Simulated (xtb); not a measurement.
C2F3O2, charge -1, singlet, at a GFN2-xTB geometry (a state made from the parent by changing its charge).

The xtb input:
```
$ xtb mol.xyz --gfn 1 --chrg -1 --uhf 0 --json

# file mol.xyz
7

O      1.46064015    -1.26075785     0.19324123
C      1.11662273    -0.10515873     0.01193788
O      1.70559003     0.94756873    -0.16051919
C     -0.52725742     0.05945993    -0.00506733
F     -1.12424353    -0.41863818     1.11869787
F     -0.96678271     1.33724450    -0.11999282
F     -1.11631080    -0.60975015    -1.03237168
```

### Question
What does this run give for the HOMO-LUMO gap, total energy, partial charges in atom order?

### Answer

```
Property                                                                                    Value
-----------------------------  ------------------------------------------------------------------
HOMO-LUMO gap                                                                             5.81 eV
total energy                                                                          -29.3479 Eh
partial charges in atom order  O1 -0.64, C2 0.59, O3 -0.64, C4 0.56, F5 -0.29, F6 -0.29, F7 -0.29
```
